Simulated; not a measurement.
Results of a calculation; reference values are marked as such.
All-electron atom: the francium ion Fr2+ in [Xe] 4f14 5d9.5 6s2 6p5.5 (fractional occupations, a model configuration). Code: a radial shooting solver on a logarithmic mesh with Libxc functionals. Model: Dirac Kohn-Sham, BLYP, spin-unpolarised, spherical densities, finite nucleus; open shells fill j = l - 1/2 first; Fermi nuclear charge, rms radius 5.6951 fm. Some entries of the table are withheld. Estimate them.

orbital  occ.  eigenvalue (Ry)  <r^2> (bohr^2)  <1/r> (bohr^-1)
1s1/2       2        -7432.852       0.0003058            111.3
2s1/2       2        -1359.710        0.004546            27.82
2p1/2       2        -1309.688        0.003164            27.79
2p3/2       4        -1095.844        0.004337            21.37
3s1/2       2        -336.4082         0.02940            10.17
3p1/2       2        -313.5021         0.02654            10.09
3p3/2       4        -264.9814         0.03276            8.398
3d3/2       4        -227.6122         0.02477            8.301
3d5/2       6        -217.4988         0.02644            7.941
4s1/2       2        -82.42681          0.1385            4.345
4p1/2       2        -72.25458          0.1392            4.238
4p3/2       4        -59.97677          0.1684            3.654
4d3/2       4        -43.47088          0.1710            3.467
4d5/2       6        -41.18615          0.1807            3.341
4f5/2       6        -19.60498          0.1838            3.044
4f7/2       8        -19.04455          0.1890            2.996
5s1/2       2        -17.60933          0.6285            1.877
5p1/2       2        -13.86025          0.6970            1.763
5p3/2       4        -11.21070          0.8492            1.551
5d3/2       4         -5.77254           1.161              (1)
5d5/2     5.5         -5.40055           1.235              (2)
6s1/2       2         -3.27049           3.312           0.7631
6p1/2       2         -2.28681           4.320           0.6628
6p3/2     3.5         -1.90105           5.441           0.5813
7s1/2       0         -0.91207           18.10           0.3134
5f5/2       0              (3)           9.050           0.5342
5f7/2       0              (4)           9.709           0.5146

Answer. 
(1) 5d3/2 <1/r> (bohr^-1): 1.310
(2) 5d5/2 <1/r> (bohr^-1): 1.264
(3) 5f5/2 eigenvalue (Ry): -0.55650
(4) 5f7/2 eigenvalue (Ry): -0.54182

Timing: the run behind this took 0.2 s on one thread (processor not recorded).
